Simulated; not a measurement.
C3H7BS at its PBE0-D4/def2-TZVP geometry, where that method's forces vanish. Charge 0, multiplicity 1. The bonds changed during the relaxation, so this is another structure than the one it started from.

```csv
atom,x (Å),y (Å),z (Å)
B1,-0.635,0.573,1.319
C2,-0.107,-0.069,0.001
C3,0.580,-1.377,-0.200
C4,-0.231,0.916,-1.081
S5,0.896,1.479,0.244
H6,-1.586,1.301,1.269
H7,-0.255,0.121,2.361
H8,-0.172,-2.121,-0.481
H9,1.332,-1.338,-0.992
H10,1.049,-1.715,0.724
H11,-1.135,1.514,-1.135
H12,0.263,0.715,-2.028
```

**Question.** For each bond, give half the difference of the two atoms' forces along it (eV/Å; positive pushes the atoms apart) under PBE-D4, r2SCAN-D4, B3LYP-D4, ωB97M-V in def2-TZVPP. (Best estimate.)

**Answer.** The program gave:
| bond | length (Å) | PBE-D4 | r2SCAN-D4 | B3LYP-D4 | ωB97M-V |
| --- | --- | --- | --- | --- | --- |
| B1–C2 | 1.558 | 0.06 | 0.06 | 0.06 | 0.01 |
| B1–S5 | 2.078 | 0.14 | 0.14 | 0.44 | 0.23 |
| B1–H6 | 1.199 | 0.03 | -0.06 | -0.12 | -0.12 |
| B1–H7 | 1.198 | 0.03 | -0.06 | -0.15 | -0.13 |
| C2–C3 | 1.491 | -0.11 | 0.02 | 0.12 | 0.21 |
| C2–C4 | 1.468 | 0.25 | 0.18 | 0.15 | 0.06 |
| C2–S5 | 1.861 | 0.34 | 0.21 | 0.42 | 0.14 |
| C3–H8 | 1.095 | 0.11 | -0.01 | -0.07 | -0.10 |
| C3–H9 | 1.093 | 0.12 | -0.03 | -0.04 | -0.08 |
| C3–H10 | 1.090 | 0.12 | -0.03 | -0.06 | -0.08 |
| C4–S5 | 1.829 | 0.32 | 0.24 | 0.46 | 0.21 |
| C4–H11 | 1.085 | 0.05 | -0.07 | -0.12 | -0.11 |
| C4–H12 | 1.087 | 0.05 | -0.08 | -0.15 | -0.11 |

B3LYP here is the variant with VWN-RPA as its local correlation; programs differ in this.

Wall-clock times of runs on this molecule (12 atoms): PBE-D4/def2-TZVPP single point, 3 s; PBE0-D4/def2-TZVPP single point, 3.4 s; r2SCAN-D4/def2-TZVPP single point, 6 s; B97M-V/def2-TZVPP single point, 11 s; PBE0-D4/def2-TZVP relaxation, 28 s; PBE0-D4/def2-TZVP vibrational analysis, 3.1 min. They ran on 4 threads (processor not recorded). The program was a development build.
